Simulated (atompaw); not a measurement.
Cutoff test, gallium, PAW (atompaw)

gallium, PAW, made with atompaw 4.2.0.5 (PBE, scalar-relativistic). Core [Ar] 3d10, reference 4s1 4p0 (charge +2). Waves: 4s (bound): rc 2.20 bohr; 4s channel at 1.7 Ry: rc 2.20 bohr; 4p (bound, empty): rc 2.20 bohr; 4p channel at -0.95 Ry: rc 2.20 bohr. Local part: bessel scheme, radius 2.05 bohr. Core correction: smooth core density matched at 1.85 bohr. Augmentation charge: sinc compensation charge, radius 2.15 bohr; PAW radius 2.20 bohr; waves and projectors: custom polynom2 7 10 vanderbiltortho.

The pseudo-atom Hamiltonian at the reference potential is diagonalised in spherical Bessel functions j_l(qr) that vanish at 20 bohr, with q² up to the cutoff. All-electron valence levels (Ry): 4s -1.9161, 4p -1.3038.

How do the lowest levels (Ry) of each channel move with the cutoff, and are there ghosts?

```
cutoff (Ry)     s #1     s #2     p #1     p #2     d #1     d #2     f #1  Σ f·Δε (mRy)
          8  -1.9150  -0.6685  -1.3032  -0.4972  -0.6585  -0.3045  -0.2847           1.1
         10  -1.9158  -0.6687  -1.3033  -0.4972  -0.6594  -0.3049  -0.2847           0.3
         12  -1.9160  -0.6688  -1.3034  -0.4972  -0.6596  -0.3050  -0.2848           0.1
         15  -1.9161  -0.6688  -1.3037  -0.4973  -0.6596  -0.3050  -0.2848           0.0
        400  -1.9161  -0.6688  -1.3038  -0.4974  -0.6596  -0.3050  -0.2848           0.0
```

Result: no extra level below or beside the all-electron valence levels (s, p, d, f tested); 10 mRy is reached at 6 Ry and 1 mRy at 10 Ry.

Time and hardware: the atompaw run behind this took 2 s on one thread (processor not recorded).
